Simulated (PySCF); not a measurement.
BClF2H2O, neutral, multiplicity 1. Atoms are numbered in the order given.

```xyz
7

B      0.2761     0.2178     0.0000
F      0.8043     0.7047     1.1453
F      0.8043     0.7047    -1.1453
Cl    -0.1870    -1.5229     0.0000
O     -1.2716     1.0957     0.0000
H     -1.2527     1.6751    -0.7803
H     -1.2527     1.6751     0.7803
```
Charge 0, spin multiplicity 1.

The structure is a stationary point at B3LYP-D3(BJ)/def2-SVP.

Level of theory: TDA-CAM-B3LYP/def2-SVPD in PySCF 2.14.0.

Vertical excitations. Gas-phase values at a fixed geometry. State labels are in the subgroup Cs.

Computed excitation energies, oscillator strengths and character:
```tsv
state	symmetry	energy (eV)	λ (nm)	f	main pairs
S1	A"	7.62	163	0.017	HOMO→LUMO 96 %
S2	A'	7.73	160	0.036	HOMO−1→LUMO 96 %
S3	A"	8.95	139	0.060	HOMO→LUMO+2 86 %
S4	A'	9.06	137	0.071	HOMO−2→LUMO 56 %, HOMO−3→LUMO 35 %
S5	A'	9.09	136	0.075	HOMO−1→LUMO+2 80 %
S6	A"	9.44	131	0.000	HOMO→LUMO+4 60 %, HOMO→LUMO+9 17 %, HOMO→LUMO+3 14 %
S7	A'	9.50	131	0.003	HOMO→LUMO+1 87 %
S8	A"	9.56	130	0.002	HOMO−1→LUMO+1 93 %
S9	A'	9.61	129	0.056	HOMO−3→LUMO 49 %, HOMO−2→LUMO 35 %
S10	A'	9.70	128	0.053	HOMO−1→LUMO+4 69 %
T1	A"	7.54	164	0	HOMO→LUMO 92 %
T2	A'	7.61	163	0	HOMO−1→LUMO 92 %
T3	A'	8.65	143	0	HOMO−3→LUMO 54 %, HOMO−2→LUMO 36 %
T4	A"	8.76	142	0	HOMO→LUMO+2 74 %
```
Triplets are in the Tamm–Dancoff approximation.
